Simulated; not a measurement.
Results of a calculation; reference values are marked as such.
Lu2+, 69 electrons, occupied as [Kr] 4d10 4f14 5s2 5p5.75 6s1 5f0.25 (fractional occupations, a model configuration). Level of theory: scalar-relativistic Kohn-Sham, LDA (Slater exchange, VWN5 correlation), spin-polarised, spherical densities, finite nucleus; open shells are filled with parallel spins first (spin-orbit coupling, left out, can overturn this in heavy ions); Fermi nuclear charge, rms radius 5.37 fm (a radial shooting solver on a logarithmic mesh with Libxc functionals).

Unscreened Slater integrals over Kohn-Sham orbitals (cm^-1). They are taken over the spin-up orbitals.

F0(5f,5f): 34180
F2(5f,5f): 18310
F4(5f,5f): 12040
F6(5f,5f): 8839.6
F0(5f,6s): 41904
G3(5f,6s): 9334.8
F0(5f,4f): 44386
F2(5f,4f): 2399.3
F4(5f,4f): 718.80
F6(5f,4f): 423.79
G0(5f,4f): 807.96
G2(5f,4f): 697.37
G4(5f,4f): 479.29
G6(5f,4f): 354.55
F0(5f,5p): 43759
F2(5f,5p): 5618.0
G2(5f,5p): 944.90
G4(5f,5p): 664.37
F0(6s,6s): 66399
F0(6s,4f): 86454
G3(6s,4f): 3410.9
F0(6s,5p): 81447
G1(6s,5p): 7349.6
F0(4f,4f): 286580
F2(4f,4f): 134230
F4(4f,4f): 83833
F6(4f,4f): 60205
F0(4f,5p): 174120
F2(4f,5p): 57710
G2(4f,5p): 29446
G4(4f,5p): 22714
F0(5p,5p): 144010
F2(5p,5p): 77399

Derived for the open shells (J is the average intra-shell exchange parameter used in DFT+U). 5p: J = F2/5 = 15480 cm^-1. 5f: F4/F2 = 0.658, F6/F2 = 0.483, J = (286 F2 + 195 F4 + 250 F6)/6435 = 1522 cm^-1.

The run behind this needed 0.38 s of wall time on one thread (processor not recorded).
